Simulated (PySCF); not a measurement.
Structure problem from calculated spectra and properties.

Elements present: C, Cl, H, S and Si. Monoisotopic mass: 291.8904 u.

| Quantity | Value |
| --- | --- |
| 13C NMR | chemical shifts (computed TMS as zero) by class: 28.4 (4 C) ppm [GIAO PBE0/pcSseg-1] |
| UV, first state | lowest singlet excitation: 5.13 eV (241 nm, f = 0.000) [TDDFT wB97X-D/def2-SVPD] |
| UV, strongest line | among the 10 lowest singlet transitions: S4 at 6.07 eV (204 nm, f = 0.082) [TDDFT wB97X-D/def2-SVPD] |
| Dipole | 0.03 D [wB97X-D/def2-SVPD] |
| 1H NMR | chemical shifts (computed TMS as zero) by class: 2.46 (12 H) ppm [GIAO PBE0/pcSseg-1] |
| Triplet | lowest triplet excitation (Tamm–Dancoff): 4.88 eV [TDA wB97X-D/def2-SVPD] |
| Rotational structure | rotational constants A, B, C: 0.630, 0.388, 0.358 GHz [PBE0-D3(BJ)/def2-SVP] |

The electronic properties come from PySCF, for the isolated species, density fitting. Levels stand in brackets. NMR shifts are as computed; neighbouring signals can stand in another order in a measured spectrum. Geometry: PBE0-D3(BJ)/def2-SVP; no solvent, vibrations or thermal averaging. NMR values are class means; diastereotopic atoms form classes of their own.

Problem. Which formula fits the mass and the elements?

Solution. C4H12Cl4S2Si (calculated 291.8904). No other formula that holds each of these elements comes within 0.0003 u with a fitting electron parity and a possible valence count.

Problem. Give a SMILES that accounts for the data.

Solution. 4 carbons fall into 1 class: carbon bonded to S and 3 H (28.4 ppm, 4 C). All hydrogens form one class (2.46 ppm): hydrogen on carbon. By its constants the optimised geometry is an asymmetric top. Structure: trans-Si(SMe2)2Cl4, `CS(C)->[Si](Cl)(Cl)(Cl)(Cl)<-S(C)C`. The assignments are read from this structure; whether some other isomer fits the data as well wasn't checked.

Wall-clock times with 23 atoms in the input: PBE0/pcSseg-1 NMR shielding, 57 s; TDDFT wB97X-D/def2-SVPD, 97 s; PBE0-D3(BJ)/def2-SVP geometry optimisation, 3.9 min. They ran on 2 threads of Intel Xeon 6975P-C. The times give a sense of scale, and aren't a controlled comparison. The hosts were shared, so the times are rough.
